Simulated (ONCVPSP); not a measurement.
**Scattering properties, ONCV potential for nickel**

| Property | Result |
| --- | --- |
| Element | Ni (Z = 28) |
| Generator | ONCVPSP 4.0.1 |
| Type | optimised norm-conserving Vanderbilt (ONCV) |
| Functional | BLYP |
| Relativity | scalar-relativistic |
| Frozen core | [Ne] |
| Valence charge | 18 |
| Reference configuration | 3s2 3p6 3d8 4s1.75 4p0.25 |
| Partial waves | 3s+4s: rc 0.95 bohr, ncon 3, nbas 7, qcut 11.6 1/bohr, 2 projectors; 3p+4p: rc 1.20 bohr, ncon 5, nbas 9, qcut 13.6 1/bohr, 2 projectors; 3d: rc 0.95 bohr, ncon 4, nbas 9, qcut 15.5 1/bohr, 2 projectors, debl 2.3 Ha; f scattering state at 0.12 Ha: rc 0.90 bohr, ncon 3, nbas 6, qcut 14.1 1/bohr, 1 projector |
| Local potential | polynomial inside 0.65 bohr (lpopt 5, dvloc0 3 Ha) |
| Core correction | polynomial model core, fcfact 0.15 |

The phase is arctan(r·R′/R) of the radial function R(r), unwrapped; energies in Ha, scanned from -6 to 5 Ha. A pole is an energy at which the radial function vanishes at the test radius. The pseudo phase is shifted by a multiple of π to meet the all-electron one at the reference energy, and phase errors are pseudo minus all-electron; the curves can meet again beyond the range given. Levels narrower than the energy grid can be missing from the lists of poles.

```csv
channel,radius (bohr),reference energy (Ha),"poles, all-electron","poles, pseudo",unbroken range about the reference energy with phases within 0.05 rad,phase error 1 Ha above the reference energy (rad)
s,0.97,-0.22,-1.11,-1.11,the whole range,-0.000
p,1.22,-0.05,-1.69,-1.69,the whole range,+0.000
d,0.97,-0.34,2.34,2.34,the whole range,+0.000
f,0.92,0.12,none,none,the whole range,+0.000
```

Phases in the f channel:

| E (Ha) | all-electron | pseudo |
| --- | --- | --- |
| -5.96 | 1.252 | 1.252 |
| -5.68 | 1.246 | 1.246 |
| -5.40 | 1.240 | 1.240 |
| -5.12 | 1.234 | 1.234 |
| -4.84 | 1.228 | 1.228 |
| -4.56 | 1.221 | 1.221 |
| -4.28 | 1.214 | 1.214 |
| -4.00 | 1.207 | 1.207 |
| -3.72 | 1.199 | 1.199 |
| -3.44 | 1.190 | 1.191 |
| -3.16 | 1.182 | 1.182 |
| -2.88 | 1.173 | 1.173 |
| -2.60 | 1.163 | 1.163 |
| -2.32 | 1.152 | 1.152 |
| -2.04 | 1.141 | 1.141 |
| -1.76 | 1.129 | 1.129 |
| -1.48 | 1.116 | 1.116 |
| -1.20 | 1.103 | 1.103 |
| -0.92 | 1.088 | 1.088 |
| -0.64 | 1.072 | 1.072 |
| -0.36 | 1.055 | 1.055 |
| -0.08 | 1.036 | 1.036 |
| 0.20 | 1.016 | 1.016 |
| 0.48 | 0.994 | 0.994 |
| 0.76 | 0.969 | 0.969 |
| 1.04 | 0.943 | 0.943 |
| 1.32 | 0.913 | 0.913 |
| 1.60 | 0.881 | 0.881 |
| 1.88 | 0.845 | 0.845 |
| 2.16 | 0.805 | 0.805 |
| 2.44 | 0.760 | 0.760 |
| 2.72 | 0.710 | 0.711 |
| 3.00 | 0.654 | 0.654 |
| 3.28 | 0.591 | 0.591 |
| 3.56 | 0.520 | 0.521 |
| 3.84 | 0.440 | 0.442 |
| 4.12 | 0.352 | 0.354 |
| 4.40 | 0.255 | 0.258 |
| 4.68 | 0.149 | 0.153 |
| 4.96 | 0.037 | 0.041 |

The ONCVPSP run behind this took 5.2 s (wall time) on one thread (processor not recorded).
